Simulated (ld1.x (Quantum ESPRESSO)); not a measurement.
Configuration tests for I (TM)

I (Z = 53), norm-conserving Troullier–Martins (Kleinman–Bylander form), made with ld1.x (Quantum ESPRESSO) 7.5 (PBEsol, non-relativistic). Core [Ar] 3d10, reference 4s2 4p6 4d10 5s1.75 5p5.25. Waves: 4p (bound): rc 1.20 bohr; 4d (bound): rc 0.75 bohr; 4s (bound): rc 0.85 bohr. Local part: the s channel. Core correction: a·sin(br)/r model core inside 0.50 bohr.

Occupied shells without a wave of their own: 5p, 5s. They enter only through the test configuration that unscreens the potential, and ld1.x also counts them in the model core charge.

Energies are relative to the spin-unpolarised reference configuration 4s2 4p6 4d10 5s1.75 5p5.25; without spin polarisation the order of configurations can differ from experiment. The frozen-core shift is the all-electron ΔE with the core orbitals held at their reference shape minus the fully relaxed ΔE.

ld1.x takes every shell without a wave as core, so the model core holds the 5p, 5s electrons as well and exchange and correlation see them twice. This cancels in the reference configuration, but the file is broken for other ones, and its errors say nothing about a proper core correction.

```csv
valence configuration,charge,ΔE all-electron (eV),error AE − PS (meV),frozen-core shift (meV)
4s2 4p6 4d10 5s2 5p5,0,-2.227,+13,+0.1
4s2 4p6 4d10 5s2 5p4,+1,8.958,-546,0.0
4s2 4p6 4d10 5s2 5p3,+2,28.810,-1521,+0.1
4s2 4p6 4d10 5s2 5p4.5,+0.5,2.337,-217,0.0
4s2 4p6 4d10 5s2 5p5.3,-0.3,-4.032,+104,-0.1
4s2 4p6 4d10 5s1 5p6,0,6.730,-37,0.0
4s2 4p5 4d10 5s2 5p5,+1,131.103,-35,+5.8
```

A variational frozen-core shift is positive and of second order in the change. This column holds negative values, so the frozen-core run of ld1.x carries numerical noise or an error of first order here, and the column gives no more than the rough size of the effect.

The potential misses its own reference levels by up to 0.4 eV.

Time and hardware: the run behind this needed 1.9 s of wall time on one thread (processor not recorded).
